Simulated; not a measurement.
Isomers of C3H2O. Isolated molecules, 0 K electronic values unless said otherwise. Strings in code marks are SMILES.

Quantity: electronic energy of isomers of C3H2O relative to `C=C=C=O`, in kcal/mol. The restricted reference of `C=C=C=O` is unstable towards unrestricted orbitals.

Case: `O=c1cc1`. Geometry of `c1cc1=O` (neutral, multiplicity 1, Å):

```xyz
6

O      2.0201    -0.3256    -0.0364
C      0.8390    -0.1352    -0.0151
C     -0.5065    -0.5940     0.0631
C     -0.2962     0.7234    -0.0486
H     -1.2712    -1.3559     0.1475
H     -0.7853     1.6873    -0.1104
```

Problem. Give the electronic energy of isomers of C3H2O relative to `C=C=C=O` at the level frozen-core CCSD(T)/cc-pVTZ // PBE0-D4/def2-TZVP.

Solution. 8.11 kcal/mol.
